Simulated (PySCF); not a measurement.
Species: C6H10F (doublet state).
Geometry (GFN2-xTB, Å), atoms numbered from 1 in this order:
```
atom  x, y, z in Å
C1     1.8817   -0.9392    0.3236
C2     0.7337   -0.0316    0.1588
C3     0.5971    1.4447    0.2986
C4    -0.7559    1.3428   -0.4329
C5    -0.5589   -0.1836   -0.5728
C6    -1.6017   -1.0580    0.1206
F7    -2.7880   -1.0483   -0.5754
H8     1.5460   -1.9478    0.5673
H9     2.5385   -0.5799    1.1147
H10    2.4811   -1.0131   -0.5943
H11    1.3604    2.0373   -0.2169
H12    0.5389    1.8177    1.3261
H13   -1.6163    1.6227    0.1700
H14   -0.7981    1.8740   -1.3801
H15   -0.4732   -0.5336   -1.6103
H16   -1.2711   -2.1011    0.1653
H17   -1.8212   -0.6909    1.1279
```

The hyperfine couplings belong to this conformer and change with its torsions.

The species is `C[C]1CC[C@@H]1CF` [radical].

The calculation used UKS B3LYP, pcH-1 on C F H, non-relativistic, mean-field spin-orbit, GIAO in PySCF 2.14.0. One conformer (not necessarily the lowest) at the GFN2-xTB geometry, without solvent, vibrations or thermal averaging. Couplings are sensitive to structure, and on GFN2-xTB geometries they can be far from those on DFT ones. No stability test was run, so a lower SCF solution isn't excluded.

Break the g tensor into its mass correction, gauge correction and orbital-Zeeman/spin–orbit terms.

```json
{"Δg (ppm)": "relativistic mass correction", "1": "-143", "2": "-143", "3": "-143"}
{"Δg (ppm)": "gauge correction", "1": "4", "2": "30", "3": "26"}
{"Δg (ppm)": "orbital Zeeman/spin–orbit", "1": "-11", "2": "593", "3": "795"}
{"Δg (ppm)": "total", "1": "-151", "2": "480", "3": "678"}
```

So g = 2.00217, 2.00280, 2.00300 and g_iso = 2.00265; the tensor is rhombic: the two nearest values differ by 24 % of g3 − g1. 

What effective moment and Curie constant follow for a powder?

With the mean of g² = 4.0106 and S(S+1) = 0.75: μ_eff = √(⟨g²⟩S(S+1)) = 1.734 μB and χT = 0.12505·⟨g²⟩·S(S+1) = 0.376 cm³ K/mol (cgs; spin-Hamiltonian part alone).

What are the electron Larmor frequencies g μB B/h along the three axes at 3350 mT?

93.8765, 93.9061, 93.9154 GHz for g1, g2 and g3, a range of 38.9 MHz.

At 9.522 GHz, how far is the centre of the isotropic spectrum from where a free electron (g = 2.002319) resonates?

B = hν/(g μB) with μB/h = 13.99624 MHz/mT gives 339.77 mT for the free electron and 339.71 mT at g_iso, 0.06 mT lower.

In a frozen sample, at which fields do the three g values resonate at 9.5, 34, 94 and 263 GHz (hyperfine left aside), and which band first spreads them over more than twice a line width of 0.3 mT?

| band | GHz | B(g3) mT | B(g2) mT | B(g1) mT | spread mT |
| --- | --- | --- | --- | --- | --- |
| X | 9.5 | 338.87 | 338.90 | 339.01 | 0.14 |
| Q | 34.0 | 1212.79 | 1212.91 | 1213.30 | 0.50 |
| W | 94.0 | 3353.02 | 3353.35 | 3354.41 | 1.39 |
| J | 263.0 | 9381.32 | 9382.25 | 9385.20 | 3.88 |

The spread grows in proportion to the frequency. W band is the first where it exceeds 0.6 mT.

The Mulliken spin populations are largest on C2 (+0.96), C3 (-0.09), C5 (-0.08) and C1 (-0.07). No atom but C2 exceeds +0.15. The angles at C2 add up to 357.9°, so it is nearly planar.

The HOMO–LUMO gaps are 6.08 eV among the α and 6.90 eV among the β orbitals.

The PySCF run behind this (17 atoms in its input) needed 52 s of wall time on one thread of Arm Neoverse V2, with a peak memory of 1 GiB. The host was shared with other jobs.
